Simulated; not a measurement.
Input (CCSD(T)/def2-SVPD):

Input:
```yaml
crystal:
  periodic: [false, false, false]
  atoms:
    - {symbol: Mo, position_ang: [0.00647517, -0.00620018, -0.06176619]}
    - {symbol: H, position_ang: [-0.45393104, -0.78603789, 1.30334400]}
    - {symbol: H, position_ang: [-0.75473259, 0.85253707, 1.10732733]}
    - {symbol: H, position_ang: [-0.51341346, -1.59752640, -0.28254492]}
    - {symbol: H, position_ang: [-1.02821628, 1.20679091, -0.61801505]}
    - {symbol: H, position_ang: [0.81686423, 0.30866156, 1.32667834]}
    - {symbol: H, position_ang: [1.66147220, 0.27598242, -0.24260968]}
basis:
  gaussian:
    orbitals: def2-SVPD
total_charge: 1
magnetization: {spin_polarized: true, initial_magnetization: 1}
correlation: {method: ccsd_t, electrons: outside_noble_gas}
```

End of the output:

```
mean field -1916.67645204 eV, -70.4365604426 hartree, gradient 5.3e-6 eV, S^2 0.821696; 16 other end points of the search recorded, 0 dependent functions left out
determinant -1916.67645204 eV, -70.4365604426 hartree, with singles and doubles -1924.56264638 eV, -70.7263727392 hartree
determinant -1916.61923169 eV, -70.4344576334 hartree, with singles and doubles -1924.60357935 eV, -70.7278769978 hartree
determinant -1915.65783015 eV, -70.3991267785 hartree, with singles and doubles -1923.73636070 eV, -70.6960073004 hartree
determinant -1915.23200263 eV, -70.3834779057 hartree, with singles and doubles -1923.45220215 eV, -70.6855646664 hartree
determinant -1913.32370169 eV, -70.3133491396 hartree, with singles and doubles -1920.42633035 eV, -70.5743659285 hartree
determinant -1916.67645204 eV, -70.4365604426 hartree, with singles and doubles -1924.56472524 eV, -70.7264491356 hartree
determinant -1916.61923169 eV, -70.4344576334 hartree, with singles and doubles -1924.57504673 eV, -70.7268284436 hartree
4 core orbitals not correlated
reference -1916.61923169 eV, -70.4344576334 hartree; 6, 5 occupied and 72, 73 virtual orbitals, 804 factors
second order -7.04324470 eV of doubles, -0.00000000 eV of singles
coupled cluster: 0.36 GiB planned
cycle   1  -7.95581427 eV  change    7.8e-7 eV  update   2.0e-6
perturbative correction -0.37579837 eV, -0.0138103353 hartree
Total energy: -1924.95084433 eV, -70.7406387504 hartree
```

This state (charge 1, doublet) is run at the relaxed B3LYP-D3(BJ)/def2-TZVP geometry of the species with charge 0 and multiplicity 1. The reference determinant (-1916.619 eV) is a saddle point of the UHF energy with respect to orbital rotations; it gives a slightly lower coupled-cluster energy than the stable UHF solution (-1916.676 eV). Its T1 diagnostic is large, 0.052, so the single-reference result calls for caution.
